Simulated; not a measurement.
Abridged output of a molecular run:

```
Functional definition: HF
2419 factors; integrals over basis functions are off by at most 1.1e-3 eV
mean field evaluation 1: about -33922.7138 eV, gradient 3.7e1 eV
mean field evaluation 2: about -33923.0254 eV, gradient 3.7e1 eV
mean field evaluation 4: about -33927.4141 eV, gradient 4.8e0 eV
mean field evaluation 8: about -33927.5168 eV, gradient 3.1e-1 eV
mean field evaluation 16: about -33927.5173 eV, gradient 2.3e-6 eV
mean field -33927.51732740 eV, -1246.8132648849 hartree, gradient 2.3e-6 eV, S^2 0.000000; 0 other end points of the search recorded, 0 dependent functions left out
21 core orbitals not correlated: weight in the atoms' cores, before any rotation towards them, 1.000 or more for the frozen orbitals, at most 0.000 for the correlated occupied ones
reference -33927.51732740 eV, -1246.8132648849 hartree; 23, 23 occupied and 348, 348 virtual orbitals, 2419 factors
second order -29.63211020 eV of doubles, -0.00000000 eV of singles
cycle   1  -30.63747932 eV  change    -1.0e0 eV  update   1.3e-1
cycle   2  -31.52094043 eV  change   -8.8e-1 eV  update   3.9e-2
cycle   3  -31.65797162 eV  change   -1.4e-1 eV  update   1.8e-2
cycle   4  -31.64427545 eV  change    1.4e-2 eV  update   4.6e-3
cycle   5  -31.64230032 eV  change    2.0e-3 eV  update   1.9e-3
cycle   6  -31.64220574 eV  change    9.5e-5 eV  update   5.0e-4
cycle   7  -31.64196599 eV  change    2.4e-4 eV  update   1.8e-4
cycle   8  -31.64199494 eV  change   -2.9e-5 eV  update   6.0e-5
cycle   9  -31.64202362 eV  change   -2.9e-5 eV  update   2.3e-5
perturbative correction -1.27914535 eV, -0.0470077247 hartree
Total energy: -33960.43849638 eV, -1248.0230955299 hartree
```

Its atoms:

Z-matrix (Å, degrees):
```
Si
S 1 2.200
C 1 1.841 2 104.9
Si 1 2.344 2 108.2 3 -128.0
In 1 3.075 2 62.2 3 16.4
H 1 1.489 2 100.7 3 116.1
C 2 1.816 1 101.2 3 77.1
H 3 1.091 1 112.2 2 139.1
H 3 1.091 1 113.9 2 -96.0
H 4 1.488 1 111.3 2 -51.3
H 4 1.488 1 109.8 2 -172.3
H 4 1.489 1 109.8 2 68.9
H 5 1.722 1 108.8 2 91.7
H 5 1.728 1 122.0 2 -66.2
H 7 1.090 2 111.6 1 -44.3
H 7 1.089 2 107.1 1 -163.1
H 7 1.089 2 109.9 1 78.1
```

Which basis set was used?
A. def2-SVP
B. def2-TZVPP
C. def2-SVPD
D. cc-pV(Q+d)Z

B. It gives 392 functions.

Write the keys of the input that set method, charge and spin (a neutral closed shell needs none for the last two).


```yaml
correlation: {method: ccsd_t}
```

Wall times of runs on this molecule (17 atoms): CCSD(T)/def2-SVP single point, 2.7 s; CCSD(T)/def2-TZVPP single point, 22 s. They ran on one NVIDIA H100 GPU, with 2 threads of AMD EPYC 7R13. The hosts and some GPUs were shared with other jobs. The program was a development build.
